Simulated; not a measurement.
Computed order of ionisation of astatine. At each step one electron was removed from each of the four highest sub-shells of the ion before, moves of one valence electron (up to charge 6) and the configuration listed by NIST were tried, and the lowest configuration was kept. Calculated with a radial shooting solver on a logarithmic mesh with Libxc functionals: Dirac Kohn-Sham, relativistic LDA (MacDonald-Vosko exchange, VWN5 correlation), spin-unpolarised, spherical densities, finite nucleus; Fermi nuclear charge, rms radius of each element as measured or else 0.836 A^(1/3) + 0.57 fm. Sub-shells are occupied by j as written (lower j first in brackets).

| species | lowest configuration found | NIST configuration | margin to the next tried (eV) | IE (eV) | NIST IE (eV) | kind |
|---|---|---|---|---|---|---|
| At | [Hg] 6p(1/2: 2, 3/2: 3) | same | - | 9.653 | 9.318 | exp. |
| At+ | [Hg] 6p(1/2: 2, 3/2: 2) | same | 3.376 | 17.653 | 17.88 | semi-emp. |
| At2+ | [Hg] 6p(1/2: 2, 3/2: 1) | same | 3.772 | 26.366 | 26.58 | semi-emp. |
| At3+ | [Hg] 6p(1/2: 2, 3/2: 0) | same | 4.194 | 40.277 | 39.650 | semi-emp. |
| At4+ | [Hg] 6p(1/2: 1, 3/2: 0) | same | 12.229 | 50.968 | 50.390 | semi-emp. |
| At5+ | [Hg] | same | 12.811 | 75.456 | 72 | theory |
| At6+ | [Xe] 4f14 5d10 6s1 | same | 13.460 | 88.077 | 85 | theory |
| At7+ | [Xe] 4f14 5d10 | same | 28.088 | 131.37 | 130 | theory |
| At8+ | [Xe] 4f14 5d(3/2: 4, 5/2: 5) | same | 4.389 | 151.22 | 149 | theory |
| At9+ | [Xe] 4f14 5d(3/2: 4, 5/2: 4) | same | 4.588 | 171.67 | 169 | theory |
| At10+ | [Xe] 4f14 5d(3/2: 4, 5/2: 3) | same | 4.789 | 192.69 | 192 | theory |
| At11+ | [Xe] 4f14 5d(3/2: 4, 5/2: 2) | same | 4.994 | 214.26 | 212 | theory |
| At12+ | [Xe] 4f14 5d(3/2: 4, 5/2: 1) | same | 5.202 | 236.33 | 236 | theory |
| At13+ | [Xe] 4f14 5d(3/2: 4, 5/2: 0) | same | 5.414 | 264.52 | 263 | theory |

Reference values: NIST Atomic Spectra Database (exp. = measured, semi-emp. = semi-empirical, theory = theoretical value adopted there). Spin polarisation and multiplet splitting are left out, so open shells lie too high by an amount that depends on their filling.

Beside tabulated values, note that spin-unpolarised runs miss the spin-polarisation part of the exchange energy of open shells.

Time and hardware: 15 timed runs behind this needed 0.11 to 2.6 s of wall time each (median 0.12 s), on one thread (processor not recorded).
